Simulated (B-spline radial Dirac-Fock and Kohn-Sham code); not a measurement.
Calculated with a radial finite-basis atomic code, using ΔSCF Dirac-Fock with Breit, self-energy and vacuum polarisation, finite nucleus, configuration average. The model has no electron correlation.

Q: Identify the element and charge state from the binding energies below (tabulated ground configuration; the least bound level is included).

| level | binding energy (eV) |
| --- | --- |
| 1s | 52198.0 |
| 2s | 11518.6 |
| 2p1/2 | 11120.5 |
| 2p3/2 | 10458.4 |
| 3s | 4631.2 |
| 3p | 4399.2 |

A: Eu⁵⁰⁺: Z = 63 with 13 electrons, [Ne] 3s2 3p1. The hydrogen-like estimate √(E/Ry) = 61.9 for the K level lies 1.1 below Z (screening lowers it, relativity raises it); the outermost level, at 4399.2 eV, fixes the charge.

Q: An atom or ion in its tabulated ground configuration has these computed binding energies (the last is its least bound level). Which is it?

```
level  binding energy (eV)
    K             104418.5
   M1               5323.5
   M3               4285.1
   N1               1695.5
   N5               1084.4
   N7                756.4
 O2,3                596.0
```

A: Ra²¹⁺: Z = 88 with 67 electrons, [Kr] 4d10 4f14 5s2 5p5. The hydrogen-like estimate √(E/Ry) = 87.6 for the K level lies 0.4 below Z (screening lowers it, relativity raises it); the outermost level, at 596.0 eV, fixes the charge.
